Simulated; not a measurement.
`C[O][Sb]([F])[SiH3]` + H₂ → `C[O][SbH][F]` + SiH₄  (hydrogenolysis of the Sb–Si bond)

Computed with an electronic-structure code on PBE0-D4/def2-TZVP structures; ΔE is electronic, products minus reactants. CCSD(T)/CBS is the MP2 limit (def2-TZVPP, def2-QZVPP) plus CCSD(T) − MP2 in def2-TZVPP, frozen cores. This one scheme is used for every species. DFT in def2-TZVPP. B3LYP here is the variant with VWN-RPA as its local correlation; programs differ in this. Elements past krypton have def2 core potentials. For Sb outer-core shells are correlated without core-valence functions, which leaves a few kJ/mol of doubt a bond. Each species was taken in one conformer, which may not be the lowest.

`C[O][Sb]([F])[SiH3]`:

Z-matrix (Å, degrees):
```
C
O 1 1.411
H 1 1.093 2 108.1
H 1 1.098 2 112.7 3 119.3
H 1 1.095 2 111.0 3 -118.9
Sb 2 1.952 1 119.7 3 -157.2
Si 6 2.601 2 88.9 1 -176.4
F 6 1.929 2 97.3 1 -83.7
H 7 1.483 6 108.6 2 48.3
H 7 1.487 6 109.4 2 168.8
H 7 1.488 6 109.1 2 -72.2
```

H₂:

```xyz
2

H    -0.234    0.117    0.266
H     0.234   -0.117   -0.266
```

`C[O][SbH][F]`:

```xyz
8

C     0.530    0.722    0.595
O    -0.011   -0.536    0.947
Sb   -0.821   -1.682   -0.386
F    -2.070   -0.398   -1.078
H    -0.250    1.417    0.272
H     1.022    1.133    1.480
H     1.271    0.632   -0.209
H     0.328   -1.289   -1.620
```

SiH₄:

Z-matrix (Å, degrees):
```
Si
H 1 1.485
H 1 1.485 2 109.5
H 1 1.485 2 109.5 3 -120.0
H 1 1.485 2 109.5 3 120.0
```

```json
{"species": "`C[O][Sb]([F])[SiH3]`", "B3LYP energy (Eh)": "-746.77168"}
{"species": "H₂", "B3LYP energy (Eh)": "-1.18000"}
{"species": "`C[O][SbH][F]`", "B3LYP energy (Eh)": "-456.03937"}
{"species": "SiH₄", "B3LYP energy (Eh)": "-291.91715"}
```

Work out ΔE.

ΔE = (-456.03937) + (-291.91715) − (-746.77168) − (-1.18000) = -0.00484 Eh = -12.7 kJ/mol. CCSD(T)/CBS gives -2.2 kJ/mol.

Largest T1 diagnostic among the species: 0.015.

From PBE to PBE0 (25 % exact exchange), in def2-TZVPP and without D4, ΔE moves by −7.0 kJ/mol. The D4 term adds +9.9 kJ/mol with B3LYP and +5.6 kJ/mol with PBE0; it sums over pairs of atoms, weighted by their polarisabilities, and B3LYP, whose exchange is more repulsive, gets the larger term. At CCSD(T), def2-SVP lies −18.1 kJ/mol from the extrapolated value and def2-TZVPP −9.2 kJ/mol.

Wall-clock times of runs on species here (2 to 11 atoms): PBE0-D4/def2-TZVPP single point (4 runs), 0.05 to 2.7 s each on 2 to 4 threads; CCSD(T)/def2-SVP single point (4 runs), 0.1 to 7 s each on 2 to 4 threads; CCSD(T)/def2-QZVPP single point (2 runs), 0.15 to 12 s each on 2 threads; PBE0-D4/def2-TZVP relaxation (4 runs), 0.15 to 58 s each on 2 to 4 threads; PBE0-D4/def2-TZVP vibrational analysis (4 runs), 0.15 s to 3 min each on 2 to 4 threads; CCSD(T)/def2-TZVPP single point (4 runs), 0.1 s to 3.5 min each on 2 to 4 threads. The processor was Intel Xeon Platinum 8488C (where recorded). Some hosts were shared with other jobs. The program was a development build.
